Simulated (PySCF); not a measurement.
All values below come from TPSSh-D3(BJ)/def2-TZVP // TPSS-D3(BJ)/def2-SVP in PySCF 2.14.0. Gas-phase values, no solvent. One relaxed conformer stands for a flexible species; it need not be the lowest. 

Reference species: [Zn(NH2)2] (neutral, multiplicity 1).

```yaml
mean_distance_from_the_central_atom_to_its_bonded_neighbours: 1.830 Å
charge on the central atom (meta-Löwdin): 1.12 e
charge on the central atom (Mulliken): 0.44 e
```

Changed species: [Zn(NH2)(OH)] (Y = OH; the reference has Y = NH2).

Question: Predict the effect on the mean distance from the central atom to its bonded neighbours, charge on the central atom (meta-Löwdin) and charge on the central atom (Mulliken).

Answer: the mean distance from the central atom to its bonded neighbours decreases by 0.025 Å, to 1.805 Å; the charge on the central atom (meta-Löwdin) rises by 0.07 e, to 1.19 e; the charge on the central atom (Mulliken) rises by 0.06 e, to 0.50 e.
